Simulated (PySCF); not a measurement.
Species: C4H9NO2Si.
Structure used (GFN2-xTB), in Å, numbered top down from 1:
```
atom  x, y, z in Å
C1    -1.8590    0.0689    0.6170
C2    -1.0839   -0.0186   -0.6967
O3    -0.3516    1.1535   -0.9466
Si4    1.0327    1.5503   -0.2143
C5     1.6578   -0.1080    0.5167
N6     1.0139   -1.2096   -0.1681
C7    -0.2262   -1.2820   -0.6838
O8    -0.6653   -2.3308   -1.1183
H9    -1.1684    0.1462    1.4541
H10   -2.4728   -0.8198    0.7371
H11   -2.4963    0.9496    0.6071
H12   -1.7913   -0.1255   -1.5283
H13    0.8200    2.4944    0.8844
H14    1.8882    2.0425   -1.2833
H15    1.4573   -0.1773    1.5929
H16    2.7346   -0.2260    0.3949
H17    1.5032   -2.0957   -0.1747
```

NICS = −σ at a ghost point: NICS(0) at the centroid of the ring atoms, NICS(1) 1 Å to either side along the normal of their mean plane, zz for the tensor component along that normal. Level: GIAO PBE0/pcSseg-1 (PySCF, non-relativistic, gas phase) on the GFN2-xTB geometry, one conformer.

Ring bond lengths (Å), with Mayer bond orders in brackets: C2–O3 1.404 (0.84), O3–Si4 1.615 (1.00), Si4–C5 1.917 (0.86), C5–N6 1.448 (0.91), N6–C7 1.345 (1.17), C7–C2 1.527 (0.94).

Question: What do the NICS probes read (ppm)?

Answer: 
| ring | type | NICS(0) | NICS(1), two faces | NICS(1)zz, two faces | rms pucker (Å) | centre to ring atoms, mean (Å) |
| --- | --- | --- | --- | --- | --- | --- |
| C2–O3–Si4–C5–N6–C7 | 6-membered ring with N, O and Si; formal bonds all single | -1.4 | -1.4 / -1.0 | 0.0 / -0.4 | 0.19 | 1.51 |

Question: What do they say, and how far can they be read as aromaticity?

Answer: 
- C2–O3–Si4–C5–N6–C7: mean NICS(1)zz -0.2 ppm, near zero. C2, Si4, C5 have four or more neighbours, and the NICS criterion for π rings isn't applied.

Question: What are the shieldings of the ring atoms and their hydrogens in the same run (means over atoms taken as equivalent)?

Answer: 
```
atoms                   environment  σ isotropic (ppm)
   C2    sp3 carbon bound to oxygen              110.8
   O3            silyl ether oxygen              304.0
  Si4          oxygen-bound silicon              381.4
   C5  sp3 carbon bound to nitrogen              158.4
   N6                amide nitrogen              151.3
   C7         amide carbonyl carbon               12.4
  H12              methine hydrogen              27.09
  H13                 Si–H hydrogen              26.59
  H14                 Si–H hydrogen              26.78
  H15            methylene hydrogen              28.47
  H16            methylene hydrogen              28.84
  H17            amide N–H hydrogen              27.04
```

Cost: the PBE0/pcSseg-1 NMR shielding run behind this (17 atoms in its input) took 33 s of wall time on one thread of Arm Neoverse V1, with a peak memory of 0.84 GiB. The machine was shared with other jobs.
